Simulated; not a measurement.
Values are calculated unless marked as measured or tabulated.
Species: Fr III. Configuration: [Hg] 6p5.

Code: a radial shooting solver on a logarithmic mesh with Libxc functionals. Model: Dirac Kohn-Sham, BLYP, spin-unpolarised, spherical densities, finite nucleus; open shells are shared between the two j in proportion to 2j + 1; Fermi nuclear charge, rms radius 5.6951 fm.

Energy parts (eV):
total: -661743.12
kinetic: 787817.46
electron-nucleus: -1687276.09
Hartree: 249513.31
exchange-correlation: -11797.80

Orbitals (lengths in bohr, moments of r in powers of bohr; <r^-3> diverges for s and p1/2):
| orbital | occ. | eigenvalue (eV) | <r^4> | <r^2> | <r^-3> |
|---|---|---|---|---|---|
| 1s1/2 | 2 | -101125.6 | 2.627e-07 | 0.0003058 | - |
| 2s1/2 | 2 | -18496.12 | 0.00003664 | 0.004546 | - |
| 2p1/2 | 2 | -17815.55 | 0.00002126 | 0.003164 | - |
| 2p3/2 | 4 | -14906.03 | 0.00003693 | 0.004337 | 28880 |
| 3s1/2 | 2 | -4573.468 | 0.001311 | 0.02940 | - |
| 3p1/2 | 2 | -4261.810 | 0.001122 | 0.02654 | - |
| 3p3/2 | 4 | -3601.664 | 0.001681 | 0.03276 | 6992 |
| 3d3/2 | 4 | -3093.195 | 0.001081 | 0.02477 | 1236 |
| 3d5/2 | 6 | -2955.601 | 0.001217 | 0.02644 | 980.9 |
| 4s1/2 | 2 | -1117.988 | 0.02758 | 0.1385 | - |
| 4p1/2 | 2 | -979.5874 | 0.02852 | 0.1392 | - |
| 4p3/2 | 4 | -812.5586 | 0.04158 | 0.1684 | 1782 |
| 4d3/2 | 4 | -587.9808 | 0.04557 | 0.1710 | 291.1 |
| 4d5/2 | 6 | -556.9017 | 0.05076 | 0.1807 | 225.2 |
| 4f5/2 | 6 | -263.2830 | 0.06264 | 0.1839 | 52.92 |
| 4f7/2 | 8 | -255.6617 | 0.06618 | 0.1892 | 49.85 |
| 5s1/2 | 2 | -236.5082 | 0.5624 | 0.6302 | - |
| 5p1/2 | 2 | -185.5849 | 0.7082 | 0.6997 | - |
| 5p3/2 | 4 | -149.7246 | 1.058 | 0.8539 | 379.6 |
| 5d3/2 | 4 | -76.0755 | 2.159 | 1.176 | 47.63 |
| 5d5/2 | 6 | -71.0909 | 2.458 | 1.253 | 36.22 |
| 5f5/2 | 0 | -6.9715 | 289.3 | 11.20 | 1.201 |
| 5f7/2 | 0 | -6.8179 | 325.2 | 11.96 | 1.057 |
| 6s1/2 | 2 | -43.4477 | 16.56 | 3.378 | - |
| 6p1/2 | 1.66667 | -30.3180 | 29.40 | 4.431 | - |
| 6p3/2 | 3.33333 | -25.2638 | 46.69 | 5.585 | 52.02 |
| 7s1/2 | 0 | -12.2749 | 477.3 | 18.42 | - |

The highest occupied level is 6p3/2 at -25.264 eV. The density falls to 0.001 e/bohr^3 at r = 4.00 bohr.

Timing: the calculation behind this took 0.17 s (wall time) on one thread (processor not recorded).
